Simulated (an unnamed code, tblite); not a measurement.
Cost and result up the ladder for PTCDA (C24H8O6) (38 atoms). Total charge 0; singlet. Geometry: PBE-D4/def2-SVP.

The unnamed code on 2 threads of AMD EPYC 7R13 on a shared host and a share (18 GiB) of an NVIDIA H100 80GB HBM3; xTB runs through tblite. Times are rough, summed over both states, and most runs start from the orbitals of an earlier one. PBE0-D4/def2-TZVP serves as the yardstick here, not as an exact answer. The other state is a triplet.

The xTB rows come from tblite. Single mean-field runs in def2-TZVP are fitted with def2-universal-jkfit.

xTB has no spin-polarisation term.

| level | functions | vertical triplet (eV) | difference from PBE0-D4/def2-TZVP (eV) |
| --- | --- | --- | --- |
| GFN2-xTB | 128 | 1.42 | 0.05 |
| PBE-D4/def2-TZVP | 978 | 1.28 | -0.09 |
| PBE0-D4/def2-TZVP | 978 | 1.36 | 0.00 |
| GFN1-xTB | 136 | 1.44 | 0.08 |

(1) Estimate how long each takes.

## Answers

(1) PBE-D4/def2-TZVP 23 s; PBE0-D4/def2-TZVP 23 s. On shared hardware such times vary by a factor of up to 3.

Time and hardware: The machines and some GPUs were shared, so the times are rough. The unnamed code was a development build.
